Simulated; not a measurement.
Abridged output of a molecular run:

```
Functional definition: HF
1515 factors; integrals over basis functions are off by at most 9.9e-4 eV
mean field evaluation 1: about -11116.6865 eV, gradient 3.5e1 eV
mean field evaluation 2: about -11116.8720 eV, gradient 3.5e1 eV
mean field evaluation 4: about -11119.6401 eV, gradient 3.3e0 eV
mean field evaluation 8: about -11119.6850 eV, gradient 2.7e-1 eV
mean field -11119.68532075 eV, -408.6408983442 hartree, gradient 2.2e-6 eV, S^2 0.000000; 0 other end points of the search recorded, 0 dependent functions left out
7 core orbitals not correlated: weight in the atoms' cores, before any rotation towards them, 1.000 or more for the frozen orbitals, at most 0.000 for the correlated occupied ones
reference -11119.68532075 eV, -408.6408983442 hartree; 18, 18 occupied and 202, 202 virtual orbitals, 1515 factors
second order -26.53735327 eV of doubles, -0.00000000 eV of singles
cycle   1  -26.43962722 eV  change    9.8e-2 eV  update   1.1e-1
cycle   2  -27.08618500 eV  change   -6.5e-1 eV  update   3.3e-2
cycle   3  -27.21151017 eV  change   -1.3e-1 eV  update   1.8e-2
cycle   4  -27.19863613 eV  change    1.3e-2 eV  update   4.4e-3
cycle   5  -27.19456318 eV  change    4.1e-3 eV  update   1.9e-3
cycle   6  -27.19513350 eV  change   -5.7e-4 eV  update   6.2e-4
cycle   7  -27.19499467 eV  change    1.4e-4 eV  update   2.5e-4
cycle   8  -27.19485823 eV  change    1.4e-4 eV  update   7.9e-5
cycle   9  -27.19488053 eV  change   -2.2e-5 eV  update   3.2e-5
perturbative correction -0.89698970 eV, -0.0329637635 hartree
Total energy: -11147.77719098 eV, -409.6732555337 hartree
```

Its atoms:

Z-matrix (Å, degrees):
```
C
F 1 1.418
Sn 1 2.176 2 107.8
N 1 1.402 2 113.0 3 123.0
H 1 1.092 2 105.1 3 -117.9
H 3 1.709 1 106.8 2 83.1
H 3 1.704 1 110.3 2 -36.8
H 3 1.706 1 109.6 2 -158.0
H 4 1.013 1 113.5 2 62.3
H 4 1.010 1 113.8 2 -64.3
```

Question: Which basis set was used?
A. cc-pV(Q+d)Z
B. def2-SVP
C. def2-TZVPP
D. cc-pV(D+d)Z

Answer: C. It gives 227 functions.

Question: Write the keys of the input that set method, charge and spin (a neutral closed shell needs none for the last two).

Answer: 
```yaml
correlation: {method: ccsd_t}
```

Wall time of a run on this molecule (10 atoms): CCSD(T)/def2-TZVPP single point, 2.4 min. It ran on 4 threads of Arm Neoverse V2. The host was shared, and the program was a development build.
